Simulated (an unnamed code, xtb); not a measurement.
One start relaxed at several levels (xtb for GFN2-xTB, else the unnamed code in def2-TZVP with def2 ECPs; the unnamed code runs restricted): ZrF3Cl, start shape: trigonal monopyramidal, Cl at the apex.

```xyz
5

Zr    -0.1787    -0.3788    -0.3987
Cl     0.7148     1.5151     1.5948
F     -0.3065     1.4027    -2.0338
F     -2.1062    -0.9082     0.9682
F      1.8766    -1.6308    -0.1303
```
Charge 0, spin multiplicity 1.

Bonds are judged by distance (1.2 times the sum of covalent radii, 1.32 for bridging hydrogen, 1.5 where pieces are held stiffly; atoms across a flat four-ring of two O, N, S or halogen bridges, and doubly bridged s-block atoms, are not joined).

| level | first stationary point | lowering from it (kcal/mol) | final structure | point group | Cl–Zr bonds (Å) | F–Zr bonds (Å) | lowest mode (cm⁻¹) | rough cost (core-s, shared machine) |
|---|---|---|---|---|---|---|---|---|
| GFN2-xTB | minimum | 0.0 | same bonds, tetrahedral | C3v | 2.244 | 1.840 | 130 | - |
| PBE | minimum | 0.0 | same bonds, tetrahedral | C3v | 2.351 | 1.904 | 127 | 70 |
| B3LYP (VWN5) | minimum | 0.0 | same bonds, tetrahedral | C3v | 2.357 | 1.901 | 130 | 100 |
